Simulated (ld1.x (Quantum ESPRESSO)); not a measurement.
The numbers below are computed, except where a source is named.
# Pseudopotentials across the periodic table

Generated with ld1.x 7.5 (TM, RRKJ, ultrasoft, PAW), atompaw 4.2 or ONCVPSP 4.0.1. The cutoff is in Ry: for ld1.x and atompaw files where the sum of valence levels is converged to 10 mRy in a Bessel basis, for ONCV files where the hardest occupied wave has 1 mHa per electron of residual kinetic energy. The error is the largest all-electron minus pseudo excitation energy over each file’s own four to seven test configurations (ionisations up to +4, promotions, holes and added fractions of an electron), all of which were solved. The labels leave out finer settings (local radius, basis sizes, second energies), which also bear on the numbers. Spin-polarised tests are not counted. The rows are a selection from randomly drawn settings: files with unsolved tests, undetermined cutoffs or missed reference levels are left out.

A true bound ghost makes a file unfit for plane-wave use even where its test errors are small: the radial tests pick states by their node count and pass the ghost by.

```tsv
element	potential	cutoff (Ry)	largest error (meV)	bound ghosts
K	TM semilocal, BP86, scalar-relativistic, rc 1.55/1.25/4.20 (spd), local s, core correction yes, reference 3s2 3p6 3d1 4s0 4p0	55	+258	none
Ti	RRKJ, LDA (PZ), scalar-relativistic, rc 3.00/2.85/2.25/3.15 (spdf), local s, core correction yes, reference 3d3 4s1 4p0	35	-166	none
Ni	ultrasoft, LDA (PZ), scalar-relativistic, rc 2.04/3.08/1.32 (spd), local smoothed, core correction yes, reference 3d8 4s2 4p0	70	-210	s
Mo	TM semilocal, LDA (PZ), non-relativistic, rc 3.40/4.20/2.00 (spd), local s, core correction yes, reference 4d5.5 5s0.5 5p0	40	-595	none
Rh	TM semilocal, PBE, scalar-relativistic, rc 2.25/1.20/1.35 (spd), local d, core correction yes, reference 4p6 4d8 5s0.5 5p0	110	-91	none
Sn	ultrasoft, LDA (PZ), fully relativistic, rc 2.40/2.25 (sp), local smoothed, core correction yes, reference 5s2 5p1.5	6	-360	d
Re	TM, PBEsol, scalar-relativistic, rc 2.10/3.25/1.85 (spd), local p, core correction no, reference 5d5 6s1 6p0	35	-150	none
Ac	TM, PBE, scalar-relativistic, rc 3.05/3.40/3.30/3.15 (spdf), local d, core correction no, reference 6d1 7s2 7p0	8	+116	s
```

(1) Fill in the row for C: PAW, PBE, scalar-relativistic, rc 1.45/3.05/3.45 (spd), local smoothed, core correction yes, reference 2s2 2p2.

## Answers

(1) cutoff 10 Ry, largest error -19 meV, bound ghosts: none.

Time and hardware: 9 timed runs behind this took 1.5 to 6.2 s of wall time each (median 2.3 s), on one thread (processor not recorded).
